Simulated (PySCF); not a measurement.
Core-level binding energies of Al(NMe3)F3

Species: Al(NMe3)F3, C3H9AlF3N.
Z-matrix (Å and degrees, PBE0-D3(BJ)/def2-SVP geometry), rows numbered from 1:
```
Al
N   1  1.9907
C   2  1.4706  1  107.66
C   2  1.4711  1  107.48  3   119.87
C   2  1.4712  1  107.76  3  -120.17
H   3  1.1029  2  110.85  1   179.59
H   3  1.0981  2  108.84  1    58.55
H   3  1.0984  2  108.86  1   -59.56
H   4  1.0982  2  108.85  1   -58.56
H   4  1.0980  2  108.88  1    59.57
H   4  1.1029  2  110.85  1  -179.45
H   5  1.0982  2  108.78  1   -58.95
H   5  1.0980  2  108.88  1    59.15
H   5  1.1028  2  110.81  1  -179.81
F   1  1.6725  2  101.30  3    60.62
F   1  1.6731  2  101.14  3   -59.47
F   1  1.6725  2  100.68  3  -179.62
```

Method: delta-SCF UKS SCAN, pcX-2 on the ionised atom, pcseg-1 elsewhere, spin-free X2C in PySCF. Binding energies are ΔSCF values: E(core-ionised, relaxed orbitals) − E(ground state) at a fixed geometry, referred to the vacuum level.

**Question.** Give the core binding energies atom by atom.

**Answer.** 
| atom(s) | environment | level | binding energy (eV) | count |
| --- | --- | --- | --- | --- |
| Al1 | aluminium bonded to 3 F and N | Al 1s | 1567.69 | 1 |
| F15/F16/F17 | fluorine bonded to Al | F 1s | 691.20 | 3 |
| N2 | nitrogen bonded to Al and 3 C | N 1s | 407.15 | 1 |
| C3/C4/C5 | carbon bonded to N and 3 H | C 1s | 292.56 | 3 |

**Question.** Which photon energy gives electrons from F 1s of F15/F16/F17 a kinetic energy of 50 eV, and what is their de Broglie wavelength?

**Answer.** hν = 691.20 + 50 = 741.20 eV, recoil neglected; λ = 12.264 Å/√(E/eV) = 1.73 Å.

Atoms equivalent by their bonding share one computed value, that of the first of them. Isolated species at its PBE0-D3(BJ)/def2-SVP geometry, gas phase.

On one thread of an Intel Xeon at 2.70 GHz, shared host with 64 logical CPUs at a one-minute load of 63, this took 95 s wall and 0.79 GiB of memory at its peak.
